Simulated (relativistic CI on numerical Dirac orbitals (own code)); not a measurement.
# Sensitivity of the levels of Og XXV to α and to the nuclear radius

Computed by Dirac-Coulomb-Breit CI, KLI orbitals optimised for each configuration, derivatives by finite differences, unscaled Slater integrals, QED left out (own radial code, finite nucleus).

CI space (outside the closed core [Xe] 4f14 5d10 6p6): 5f⁸6s², 5f¹⁰, 5f⁹6s. Levels of other configurations are missing.

With x = (α/α₀)² − 1 an excitation energy changes as ω = ω₀ + qx; K = 2q/ω₀ is the relative enhancement. Terms are leading LS components, so labels can repeat. The field-shift factor is F = δν/δ⟨r²⟩ for the transition from the lowest level.

Lowest level 5f⁸6s² ⁵G6.

```csv
Level,ω₀ (cm⁻¹),q (cm⁻¹),K,F (GHz/fm²)
5f⁸6s² ³F4,6531.4,-2744,-0.84,-0.357
5f⁸6s² ³P2,27841.4,1375,0.0988,8.06
5f⁸6s² ³P0,56507.5,19770,0.7,21.1
5f⁸6s² ⁷F5,65607.6,76390,2.33,72.7
5f⁸6s² ⁷F6,70126.9,67130,1.91,67.1
5f⁸6s² ⁷F3,72556.3,75350,2.08,73.3
5f⁸6s² ⁵D1,85067.7,79580,1.87,78.5
5f⁸6s² ⁵D4,85141.0,66840,1.57,70.7
5f⁸6s² ³M10,91881.6,66390,1.45,73.1
5f⁸6s² ³I7,92246.2,66230,1.44,73
5f⁸6s² ³G5,101023.2,68770,1.36,76.1
5f⁸6s² ³K8,101026.7,67290,1.33,75.8
5f⁸6s² ³L9,105609.4,67520,1.28,77.3
```

At this charge energies of transitions that change n are usually good to better than 1 %, and those within a shell (Δn = 0) to a few per cent. Terms inside the open d or f shell come out 10 to 20 % too wide with unscaled integrals.
